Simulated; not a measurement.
The structure below was handed to an optimiser as a first guess. Ge(Me)3Cl, multiplicity 3.

```xyz
14

C     -0.6556     1.7378    -0.5187
Ge     0.0479     0.1363     0.3654
C      1.8452    -0.4869    -0.4033
C     -1.2427    -1.3482     0.4260
Cl     0.4556     0.6389     2.4378
H     -0.8939     1.5058    -1.5300
H     -1.5095     2.0615     0.0199
H      0.1013     2.5203    -0.4946
H      2.3469    -1.1432     0.3143
H      1.6654    -0.9812    -1.3280
H      2.4569     0.3520    -0.5633
H     -1.7777    -1.4720    -0.5214
H     -2.0311    -1.2045     1.1535
H     -0.8087    -2.3168     0.6424
```
Charge 0, spin multiplicity 3.

Question: Describe the outcome of relaxing it with PBE0/def2-TZVP, unrestricted as run.

Answer: After 20 energy evaluations the energy has fallen by 60.2 kcal/mol and it ends as separated C3H9Ge + Cl (closest contact Ge2···Cl5 4.7 Å), SMILES [CH3][Ge]([CH3])[CH3].[Cl]. Against the intended bonding: No longer counted as bonds: Ge2–Cl5 (2.17 → 4.72 Å). The end point (C1): no bound minimum reached, the pieces drift apart.

Final geometry:
```xyz
14

C     -0.6594     1.6430    -0.6315
Ge     0.0824     0.0639     0.2792
C      1.7270    -0.5224    -0.6290
C     -1.2400    -1.3936     0.2776
Cl     0.8624     1.3106     4.7591
H     -0.9001     1.3898    -1.6686
H     -1.5707     1.9814    -0.1368
H      0.0612     2.4618    -0.6329
H      2.1519    -1.3956    -0.1323
H      1.4994    -0.7885    -1.6658
H      2.4718     0.2743    -0.6311
H     -1.4849    -1.6665    -0.7535
H     -2.1566    -1.0839     0.7812
H     -0.8442    -2.2745     0.7845
```

At this level the state lies 104.6 kcal/mol above the end found at multiplicity 1. At the end point <S²> = 2.01. Which piece holds the spin is not read from the run. Distances between the pieces and their soft modes are only loosely converged. Bonds are judged by distance (1.2 times the sum of covalent radii, 1.32 for bridging hydrogen, 1.5 where pieces are held stiffly; atoms across a flat four-ring of two O, N, S or halogen bridges, and doubly bridged s-block atoms, are not joined).
